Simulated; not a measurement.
Mt, 109 electrons, occupied as [Rn] 5f14 6d7 7s2 (a chosen configuration; the ground configuration is not known).

Calculated with a radial shooting solver on a logarithmic mesh with Libxc functionals: scalar-relativistic Kohn-Sham, AM05, spin-unpolarised, spherical densities, finite nucleus; Fermi nuclear charge, rms radius 6.02 fm (estimated from 0.836 A^(1/3) + 0.57 fm).

Energy parts (eV):
| part | energy |
|---|---|
| total | -1185604.37 |
| kinetic | 1532890.83 |
| electron-nucleus | -3127882.72 |
| Hartree | 426499.15 |
| exchange-correlation | -17111.63 |

Orbitals (lengths in bohr, moments of r in powers of bohr; <r^-3> diverges for s and p1/2; r(max) is where P^2 peaks):
| orbital | occ. | eigenvalue (eV) | <r^-3> | r(max) | <r> |
|---|---|---|---|---|---|
| 1s | 2 | -178350.2 | - | 0.005674 | 0.01034 |
| 2s | 2 | -35820.31 | - | 0.03621 | 0.04337 |
| 2p | 6 | -27447.39 | 101700 | 0.03306 | 0.04308 |
| 3s | 2 | -9521.018 | - | 0.1043 | 0.1129 |
| 3p | 6 | -7277.552 | 26450 | 0.1120 | 0.1217 |
| 3d | 10 | -5831.953 | 2419 | 0.09254 | 0.1120 |
| 4s | 2 | -2670.496 | - | 0.2312 | 0.2411 |
| 4p | 6 | -1943.517 | 7579 | 0.2565 | 0.2684 |
| 4d | 10 | -1393.290 | 651.2 | 0.2592 | 0.2771 |
| 4f | 14 | -870.2308 | 152.6 | 0.2188 | 0.2640 |
| 5s | 2 | -668.8929 | - | 0.4623 | 0.4784 |
| 5p | 6 | -428.4587 | 2122 | 0.5265 | 0.5508 |
| 5d | 10 | -230.9386 | 158.7 | 0.5808 | 0.6251 |
| 6s | 2 | -112.1605 | - | 0.9311 | 0.9987 |
| 6p | 6 | -50.6780 | 388.7 | 1.133 | 1.258 |
| 5f | 14 | -49.9340 | 25.33 | 0.6545 | 0.7756 |
| 7s | 2 | -8.0760 | - | 2.270 | 2.683 |
| 6d | 7 | -5.8941 | 13.95 | 1.535 | 1.982 |

The highest occupied level is 6d at -5.894 eV. The electron density at the nucleus is 3.065e+07 e/bohr^3 (large components only). Summed over all electrons, <r^2> = 81.65 bohr^2, which gives a Langevin (diamagnetic) susceptibility term of -64.7 x 10^-6 cm^3/mol. The density falls to 0.001 e/bohr^3 at r = 4.53 bohr.

Time and hardware: the calculation behind this needed 0.22 s of wall time on one thread (processor not recorded).
